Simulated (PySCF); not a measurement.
**Levels of No⁸³⁺ from EOM-EA-GCCSD**

Reference: closed-shell No⁸⁴⁺, [Ar]; one electron is added. Calculated with PySCF 2.14, two-component X2C-1e with screened spin-orbit coupling, an even-tempered Gaussian basis (17 s from 13 bohr⁻², ratio 2.6; 15 p from 17 bohr⁻², ratio 2.6; 5 d from 17 bohr⁻², ratio 2.8; 3 f from 250 bohr⁻², ratio 2.8); frozen [Ne]; the 60 highest virtual spinors dropped; of the others 54 kept and the rest restored at second order. No Breit or QED terms. Binding energies in eV.

| level | Koopmans | second order | EOM-CCSD |
| --- | --- | --- | --- |
| 3d3/2 | 11828.4 | 11830.0 | 11829.8 |
| 3d5/2 | 11493.6 | 11494.7 | 11494.5 |

For comparison, the ionisation energy of No⁸³⁺ is 11840 ± 190 eV (theoretical estimate listed by NIST; NIST Atomic Spectra Database, ionization energies).

Only part of the computed levels is shown.
